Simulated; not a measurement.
CH7NSSi2, SMILES `N[SiH]1[SiH2]CS1`, charge 0, multiplicity 1.

Problem. Give a relaxed structure at PBE0-D4/def2-TZVP. (Estimate.)

Solution. The program gave:
Z-matrix (Å, degrees):
```
Si
Si 1 2.324
N 1 1.704 2 122.2
S 1 2.171 2 79.3 3 -115.5
H 1 1.488 2 119.5 3 133.8
C 2 1.900 1 84.6 3 130.8
H 2 1.492 1 125.3 3 -110.7
H 2 1.491 1 111.0 3 21.9
H 3 1.006 1 121.6 2 157.8
H 3 1.006 1 122.5 2 -44.0
H 6 1.091 2 114.7 1 -135.2
H 6 1.091 2 113.4 1 99.0
```
This is one stationary point; other conformers may exist.

Wall time of a run on this molecule (12 atoms): PBE0-D4/def2-TZVP relaxation, 32 s. It ran on 4 threads of Arm Neoverse V2. The host was shared with other jobs. The program was a development build.
